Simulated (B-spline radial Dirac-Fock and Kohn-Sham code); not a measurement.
## Sg⁷⁺: non-radiative channels of the M4 vacancy

System: Sg⁷⁺ in the configuration [Rn] 5f13 (tabulated as the ground configuration, which this calculation does not bear out).

Model: independent-particle radiative and Coulomb Auger rates from relativistic LDA hole-state orbitals, with Dirac-Fock energies. Program: a radial B-spline solver. Kinetic energies are configuration averages from the vacuum level; the two-hole energies are estimated from single-hole states.

```
transition  kinetic energy (eV)  width (meV)  share (%)
   M4-M5O6                183.3          290        5.8
   M4-N1N4               1696.8          132        2.6
   M4-N3N4               2455.2          209        4.2
   M4-N4N4               2804.0          200        4.0
   M4-N4N5               2894.5          382        7.6
   M4-N4N6                    –          252        5.0
   M4-N4N7                    –          290        5.8
   M4-N5N6                    –          312        6.2
   M4-N6N6                    –          310        6.2
   M4-N6N7                    –          876       17.5
```

A dash stands for an energy that rests on an unreliable hole state.

The listed channels hold 65 % of the non-radiative rate. Summed by principal shells, of 5.01 eV in all: MNN 69.1 %, MNO 21.1 %, MMO 7.0 %, MOO 1.6 %, MNP 0.8 %, MMP 0.2 %.
